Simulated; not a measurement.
Values are calculated unless marked as measured or tabulated.
Species: Fr77+. Configuration: [Ne]. Level of theory: scalar-relativistic Kohn-Sham, PBEsol, spin-polarised, spherical densities, finite nucleus; Fermi nuclear charge, rms radius 5.6951 fm (a radial shooting solver on a logarithmic mesh with Libxc functionals).

Normalised radial functions P(r) = r R(r), r in bohr:

```
   r/bohr * 1s, o 2s, + 2p (the largest magnitude, 7.24, reaches the edge; | marks zero, & curves that meet)
  0.00134                             +    o      *
 0.001624                             +    o        *
 0.001952                             +     o        *
 0.002346                             +     o          *
 0.002842                             |+     o           *
 0.003417                             |+      o            *
  0.00414                             |+      o              *
 0.004976                             | +     o               *
 0.005981                             | +      o                *
 0.007247                             |  +    o                  *
 0.008711                             |   +   o                  *
  0.01056                             |    + o                   *
  0.01269                             |    o+                   *
  0.01525                             |  o   +                *
  0.01848                             o        +           *
  0.02221                         o   |          +     *
  0.02691                      o      |            &
  0.03235                  o          |         *   +
  0.03889               o             |     *        +
  0.04712              o              |   *          +
  0.05664             o               | *           +
  0.06862               o             |*          +
  0.08249                  o          *         +
  0.09915                     o       *      +
   0.1201                        o    *   +
   0.1444                           o * +
    0.175                            o*+
   0.2103                             &
```

1s: eigenvalue -108954 eV, 0 radial nodes, <r> = 0.0148 bohr, 90 % of the charge inside 0.0272 bohr. 2s: eigenvalue -25770 eV, 1 radial node at r = 0.0183 bohr, <r> = 0.0614 bohr, 90 % of the charge inside 0.0954 bohr. 2p: eigenvalue -22961 eV, 0 radial nodes, <r> = 0.0561 bohr, 90 % of the charge inside 0.0914 bohr.

Time and hardware: the run behind this took 0.08 s on one thread (processor not recorded).
